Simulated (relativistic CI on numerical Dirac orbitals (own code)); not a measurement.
**One change at a time: Rn IV**

Base calculation: Dirac-Coulomb-Breit CI, KLI orbitals optimised for each configuration, a model potential for QED, valence Slater integrals scaled by 0.85, P86 correlation energy added to each configuration.

Configuration list (outside the closed core [Xe] 4f14 5d10): 6s2 6p3, 6s 6p4, 6s2 6p2 6d, 6p5, 6s2 6p2 6f, 6s2 6p2 7s, 6s 6p3 6d, 6s2 6p2 7p, 6s2 6p2 5f, 6s2 6p2 8s, 6s2 6p2 7d, 6s 6p3 6f, 6s2 6p2 8p, 6s2 6p 6d2, 6s2 6d3, 6s2 6d2 6f, 6s2 6d2 7s, 6s 6p 6d3, 6s2 6d2 7p. Double excitations out of closed p, d and f shells are left out; levels of such configurations are missing from the list, as are those of other unlisted configurations, and high levels can miss mixing partners. These lack a partner that the ground configuration has and come out too high: 6s2 6p2 5f, 6s2 6p2 8s, 6s2 6p2 7d, 6s 6p3 6f, 6s2 6p2 8p.

The lowest level and the first level of each name with at least 55 % of one term (blank where a level has no safe partner in the second run):

| Level | Base (cm⁻¹) | Shift (cm⁻¹) |
| --- | --- | --- |
| 6s2 6p3 4S°_3/2 | 0.0 | 0.0 |
| 6s2 6p3 2D°_5/2 | 37026.8 | -1.8 |
| 6s2 6p3 2P°_1/2 | 46772.6 | +2.4 |
| 6s2 6p3 2P°_3/2 | 77995.5 | +3.4 |
| 6s2 6p2 6d 4D_1/2 | 157572.0 | +138.8 |
| 6s2 6p2 6d 4F_7/2 | 159099.4 | +111.7 |
| 6s2 6p2 7s 4P_3/2 | 165607.4 | +846.9 |
| 6s2 6p2 5f 4G°_7/2 | 192867.6 | -277.4 |
| 6s2 6p2 5f 4G°_9/2 | 193959.7 | -277.8 |
| 6s2 6p2 5f 4G°_11/2 | 201056.3 | -281.6 |

For a near-neutral ion this model can misplace configurations by up to about 10,000 cm⁻¹ (more where the count of f electrons changes) and terms by 10 to 25 % of their spread. Rates follow the energies as ν³ (E1, M1) or ν⁵ (E2), so they and the lifetimes can be off by large factors. The fine structure of a lone outer electron comes out too small, for d and f at times inverted, and misplaced configurations move strength between like terms.

Q: One thing was changed in a second run, which moved the levels as shown. Which?
A. configuration mixing switched off
B. non-relativistic limit
C. only the first 3 configurations
D. self-excluded LDA correlation estimate
E. no correlation estimate
F. Breit term removed
G. QED terms removed

A: D. Self-excluded LDA correlation estimate. A correlation estimate moves all levels of a configuration together before mixing; mixed levels move by a weighted share.

LS names give the leading component of a level, which can be under half, so a name can repeat, a term be missing and a line seem to break the LS rules.

Two timed runs behind this took 2 s of wall time each, on one thread of Intel Xeon 6975P-C (Granite Rapids). The hosts were shared with other jobs, which can slow a run.
